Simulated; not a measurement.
C₇H₉Cl₃Ti⁺, that is Ti(1,3-C5H3Me2)Cl3 with one electron fewer. Charge 1, multiplicity 2. Geometry r2SCAN-D4/def2-SVP, that of the neutral singlet; atoms count from 1.

| atom | x (Å) | y (Å) | z (Å) |
| --- | --- | --- | --- |
| Ti1 | -1.402 | -0.030 | 0.480 |
| C2 | 0.273 | -2.352 | -1.269 |
| C3 | 0.325 | -0.921 | -0.845 |
| C4 | 0.913 | -0.414 | 0.349 |
| C5 | 0.716 | 0.995 | 0.410 |
| C6 | 1.143 | 1.904 | 1.515 |
| C7 | 0.009 | 1.364 | -0.774 |
| C8 | -0.229 | 0.196 | -1.539 |
| H9 | -0.591 | -2.539 | -1.921 |
| H10 | 1.188 | -2.622 | -1.825 |
| H11 | 0.202 | -3.021 | -0.399 |
| H12 | 1.386 | -1.017 | 1.124 |
| H13 | 2.175 | 2.257 | 1.345 |
| H14 | 0.486 | 2.784 | 1.580 |
| H15 | 1.122 | 1.385 | 2.486 |
| H16 | -0.345 | 2.369 | -1.008 |
| H17 | -0.797 | 0.141 | -2.467 |
| Cl18 | -2.963 | -1.046 | -0.736 |
| Cl19 | -2.364 | 1.848 | 1.183 |
| Cl20 | -1.248 | -1.280 | 2.313 |

Problem. Estimate the Mulliken populations from the PBE0/def2-TZVP orbitals of the program.

Solution. 
```
atom  charge (e)  spin (α − β)  d electrons
 Ti1        0.54          0.05         2.41
  C2       -0.37          0.00            –
  C3        0.14          0.29            –
  C4       -0.21         -0.10            –
  C5        0.15          0.29            –
  C6       -0.37          0.00            –
  C7       -0.07          0.07            –
  C8       -0.07          0.07            –
  H9        0.18          0.01            –
 H10        0.20          0.03            –
 H11        0.19          0.01            –
 H12        0.21          0.00            –
 H13        0.20          0.03            –
 H14        0.18          0.01            –
 H15        0.19          0.01            –
 H16        0.22          0.00            –
 H17        0.22          0.00            –
Cl18       -0.15          0.12            –
Cl19       -0.15          0.12            –
Cl20       -0.20         -0.01            –
```
Mulliken values depend strongly on the basis.

Problem. Where does the spin sit?

Solution. Summed by element: Ti 0.05, C 0.62, H 0.09, Cl 0.24, of 1 unpaired in all. Largest on single atoms: C3 0.29, C5 0.29, Cl19 0.12.

Problem. And the Mayer bond orders between heavy atoms (over 0.3)?

Solution. Ti1–C4 0.40 (2.35 Å); Ti1–C7 0.32 (2.35 Å); Ti1–C8 0.32 (2.35 Å); Ti1–Cl18 1.26 (2.22 Å); Ti1–Cl19 1.26 (2.22 Å); Ti1–Cl20 1.27 (2.22 Å); C2–C3 1.04 (1.49 Å); C3–C4 1.18 (1.42 Å); C3–C8 1.06 (1.43 Å); C4–C5 1.18 (1.42 Å); C5–C6 1.04 (1.49 Å); C5–C7 1.06 (1.43 Å); C7–C8 1.37 (1.42 Å).
